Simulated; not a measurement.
Frontier orbitals of `[NH2][Al]1[CH2][O]1`.

```xyz
8

N    -1.571    1.160    0.022
Al   -0.159    0.126    0.041
C     1.300   -1.014   -0.257
O     1.010   -0.495    1.113
H    -1.953    1.622    0.831
H    -2.112    1.376   -0.798
H     2.266   -0.676   -0.634
H     1.218   -2.100   -0.317
```

Charge 0, multiplicity 1. All single points use the PBE0-D4/def2-TZVP geometry. It is one conformer, not always the lowest. Basis def2-TZVPP, the Gaussian-basis code of the program.

Orbital energies of one run (eV). Highest occupied ones, from the top: -6.44, -7.61, -8.44, -10.36, -11.57, -12.13, -12.92, -14.28, -17.79, -24.49, -27.45, -74.74, -74.83, -74.94. Empty: -0.66, 0.57, 1.10, 2.07, 3.05, 3.30.

Q: Which functional gave them?
A. BHLYP
B. r2SCAN0
C. ωB97M-V
D. revPBE

A: B. HOMO energies: r2SCAN0 -6.44, BHLYP -7.48, ωB97M-V -8.56, revPBE -4.99 eV.

Wall times of runs on this molecule (8 atoms): PBE0-D4/def2-TZVPP single point, 2.9 s; PBE0-D4/def2-TZVP vibrational analysis, 96 s. They ran on 2 threads of Arm Neoverse V1. The hosts were shared, and the program was a development build.
